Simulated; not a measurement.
Results of a calculation; reference values are marked as such.
All-electron atom: Bh III in [Rn] 5f14 6d4 7s1.

Level of theory: Dirac Kohn-Sham, Slater X-alpha with alpha = 0.667, spin-unpolarised, spherical densities, finite nucleus; open shells are shared between the two j in proportion to 2j + 1; Fermi nuclear charge, rms radius 5.97 fm (estimated from 0.836 A^(1/3) + 0.57 fm) (a radial shooting solver on a logarithmic mesh with Libxc functionals).

Energy parts (eV):
total: -1136355.12
kinetic: 1545722.47
electron-nucleus: -3075464.12
Hartree: 409944.15
exchange: -16557.62

Orbitals (lengths in bohr, moments of r in powers of bohr):
\begin{tabular}{lrrrr}
orbital & occ. & eigenvalue (eV) & <r^4> & <r> \\ \hline
1s1/2 & 2 & -169143.6 & 8.355e-08 & 0.01071 \\
2s1/2 & 2 & -33627.36 & 0.00001035 & 0.04397 \\
2p1/2 & 2 & -32696.84 & 5.535e-06 & 0.03456 \\
2p3/2 & 4 & -24315.49 & 0.00001446 & 0.04706 \\
3s1/2 & 2 & -8897.209 & 0.0003701 & 0.1158 \\
3p1/2 & 2 & -8448.038 & 0.0003019 & 0.1075 \\
3p3/2 & 4 & -6443.253 & 0.0006038 & 0.1298 \\
3d3/2 & 4 & -5735.046 & 0.0003670 & 0.1109 \\
3d5/2 & 6 & -5372.848 & 0.0004403 & 0.1171 \\
4s1/2 & 2 & -2478.917 & 0.007042 & 0.2489 \\
4p1/2 & 2 & -2262.927 & 0.006855 & 0.2447 \\
4p3/2 & 4 & -1702.330 & 0.01253 & 0.2862 \\
4d3/2 & 4 & -1363.157 & 0.01210 & 0.2782 \\
4d5/2 & 6 & -1268.344 & 0.01407 & 0.2896 \\
4f5/2 & 6 & -821.5502 & 0.01205 & 0.2696 \\
4f7/2 & 8 & -794.2121 & 0.01293 & 0.2750 \\
5s1/2 & 2 & -620.7108 & 0.1066 & 0.4971 \\
5p1/2 & 2 & -526.8443 & 0.1187 & 0.5075 \\
5p3/2 & 4 & -371.8501 & 0.2194 & 0.5920 \\
5d3/2 & 4 & -234.6847 & 0.3093 & 0.6345 \\
5d5/2 & 6 & -212.2522 & 0.3661 & 0.6615 \\
6s1/2 & 2 & -114.1580 & 2.191 & 1.055 \\
6p1/2 & 2 & -83.1017 & 3.151 & 1.145 \\
6p3/2 & 4 & -55.1712 & 7.064 & 1.395 \\
5f5/2 & 6 & -55.1291 & 1.145 & 0.8217 \\
5f7/2 & 8 & -51.0344 & 1.291 & 0.8439 \\
7s1/2 & 1 & -21.9195 & 81.97 & 2.596 \\
6d3/2 & 1.6 & -21.7508 & 29.74 & 1.917 \\
6d5/2 & 2.4 & -19.7734 & 38.29 & 2.041 \\
\end{tabular}

The highest occupied level is 6d5/2 at -19.773 eV. The electron density at the nucleus is 2.234e+07 e/bohr^3. For comparison, the ionisation energy in NIST's Atomic Spectra Database is 26.7 eV (semi-empirical). In exact Kohn-Sham theory the highest level is minus the ionisation energy, but local and semilocal functionals leave it too shallow, through self-interaction and a potential that decays too fast; potentials with the right tail come closer. The density falls to 0.001 e/bohr^3 at r = 4.07 bohr.

Beside tabulated values, note that spin-unpolarised runs miss the spin-polarisation part of the exchange energy of open shells.

Time and hardware: the run behind this took 0.16 s on one thread (processor not recorded).
